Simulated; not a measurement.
Po XVI, 69 electrons, occupied as [Kr] 4d10 4f14 5s2 5p5.5 5d1.5 (fractional occupations, a model configuration).

Method: scalar-relativistic Kohn-Sham, exchange-only PBE, spin-polarised, spherical densities, finite nucleus; open shells are filled with parallel spins first (spin-orbit coupling, left out, can overturn this in heavy ions); Fermi nuclear charge, rms radius 5.5628 fm; computed with a radial shooting solver on a logarithmic mesh with Libxc functionals.

Energy parts (eV):
| part | energy |
|---|---|
| total | -601589.55 |
| kinetic | 684672.74 |
| electron-nucleus | -1484719.56 |
| Hartree | 208990.46 |
| exchange | -10533.20 |

Orbitals (lengths in bohr, moments of r in powers of bohr; r(max) is where P^2 peaks):
| orbital | occ. | eigenvalue (eV) | <r^4> | <1/r> | r(max) | <r> |
|---|---|---|---|---|---|---|
| 1s up | 1 | -93515.77 | 3.136e-07 | 105.2 | 0.009481 | 0.01554 |
| 1s down | 1 | -93515.67 | 3.136e-07 | 105.2 | 0.009481 | 0.01554 |
| 2s up | 1 | -17127.88 | 0.00004477 | 24.73 | 0.05526 | 0.06539 |
| 2s down | 1 | -17127.54 | 0.00004477 | 24.73 | 0.05526 | 0.06539 |
| 2p up | 3 | -14661.30 | 0.00003774 | 21.54 | 0.04622 | 0.05967 |
| 2p down | 3 | -14660.97 | 0.00003774 | 21.54 | 0.04622 | 0.05967 |
| 3s up | 1 | -4381.150 | 0.001597 | 9.165 | 0.1558 | 0.1687 |
| 3s down | 1 | -4380.964 | 0.001597 | 9.165 | 0.1558 | 0.1687 |
| 3p up | 3 | -3678.455 | 0.001801 | 8.245 | 0.1564 | 0.1710 |
| 3p down | 3 | -3678.247 | 0.001801 | 8.245 | 0.1564 | 0.1710 |
| 3d up | 5 | -2982.748 | 0.001381 | 7.723 | 0.1275 | 0.1550 |
| 3d down | 5 | -2982.457 | 0.001381 | 7.723 | 0.1275 | 0.1550 |
| 4s up | 1 | -1242.383 | 0.03402 | 3.966 | 0.3492 | 0.3695 |
| 4s down | 1 | -1241.977 | 0.03401 | 3.966 | 0.3492 | 0.3695 |
| 4p up | 3 | -1011.525 | 0.04568 | 3.556 | 0.3691 | 0.3943 |
| 4p down | 3 | -1011.121 | 0.04560 | 3.556 | 0.3692 | 0.3942 |
| 4d up | 5 | -750.7811 | 0.05948 | 3.208 | 0.3739 | 0.4121 |
| 4d down | 5 | -750.2953 | 0.05924 | 3.209 | 0.3739 | 0.4119 |
| 4f up | 7 | -464.2532 | 0.08120 | 2.846 | 0.3327 | 0.4219 |
| 4f down | 7 | -463.6493 | 0.08021 | 2.850 | 0.3326 | 0.4211 |
| 5s up | 1 | -448.4690 | 0.6165 | 1.778 | 0.7388 | 0.7746 |
| 5s down | 1 | -445.7038 | 0.6129 | 1.784 | 0.7370 | 0.7730 |
| 5p up | 3 | -376.4392 | 0.9150 | 1.581 | 0.8104 | 0.8526 |
| 5p down | 2.5 | -373.3395 | 0.9142 | 1.585 | 0.8084 | 0.8516 |
| 5d up | 1.5 | -290.7959 | 1.562 | 1.362 | 0.9096 | 0.9673 |
| 5d down | 0 | -287.6121 | 1.575 | 1.362 | 0.9082 | 0.9684 |

The highest occupied level is 5d up at -290.80 eV. The density falls to 0.001 e/bohr^3 at r = 2.00 bohr. Spin moment in Bohr magnetons: 2. The spin density at the nucleus is -29.61 e/bohr^3 (1s -2.70, 2s -3.00, 3s 0.93, 4s 3.98, 5s -28.82). Summed over all electrons, <r^2> = 14.21 bohr^2, which gives a Langevin (diamagnetic) susceptibility term of -11.3 x 10^-6 cm^3/mol. The electron density at the nucleus is 3.488e+06 e/bohr^3 (large components only).

Time and hardware: the run behind this took 0.36 s (wall time) on one thread (processor not recorded).
